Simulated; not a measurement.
One change: `C=[C]([SiH3])[GeH3]` becomes `BOC(=C)[SiH3]`.

PBE0-D4/def2-TZVP geometries, multiplicity 1. Each molecule was computed in one conformer, which needn't be the lowest.

Scalar relativity is left out up to krypton.

```
                                      property  `C=[C]([SiH3])[GeH3]`
         HOMO energy (ωB97M-V/def2-TZVPP) / eV                 -10.26
         LUMO energy (ωB97M-V/def2-TZVPP) / eV                   1.33
size of the dipole moment (PBE/def2-TZVPP) / D                   0.72
           HOMO–LUMO gap (PBE/def2-TZVPP) / eV                   5.19
         HOMO–LUMO gap (B3LYP/def2-TZVPP) / eV                   6.86
            HOMO energy (PBE0/def2-TZVPP) / eV                  -8.07
```

Question: What does the change do to each property? (Best estimate.)

Answer: The calculation gave: 
```tsv
property	`BOC(=C)[SiH3]`	shift
HOMO energy (ωB97M-V/def2-TZVPP) / eV	-9.85	0.41
LUMO energy (ωB97M-V/def2-TZVPP) / eV	0.96	-0.37
size of the dipole moment (PBE/def2-TZVPP) / D	0.86	0.14
HOMO–LUMO gap (PBE/def2-TZVPP) / eV	4.61	-0.58
HOMO–LUMO gap (B3LYP/def2-TZVPP) / eV	6.23	-0.63
HOMO energy (PBE0/def2-TZVPP) / eV	-7.64	0.43
```

With PBE0 the HOMO rises by 0.43 eV and the LUMO falls by 0.18 eV, so the gap narrows by about 0.61 eV. PBE moves the HOMO by 0.38 eV and ωB97M-V by 0.41 eV. Dipoles are sizes alone; their direction can turn.

B3LYP here is the variant with VWN-RPA as its local correlation; programs differ in this.

Positive LUMOs are unbound, so they and the gaps depend on the basis.

Wall times of runs on species here (12 atoms): PBE0-D4/def2-TZVPP single point (2 runs), 2.8 to 3.7 s each; wB97M-V/def2-TZVPP single point (2 runs), 9 to 14 s each; PBE0-D4/def2-TZVP relaxation (2 runs), 23 to 93 s each. They ran on 4 threads of AMD EPYC 7B13 or Arm Neoverse V2. The hosts were shared, and the program was a development build.
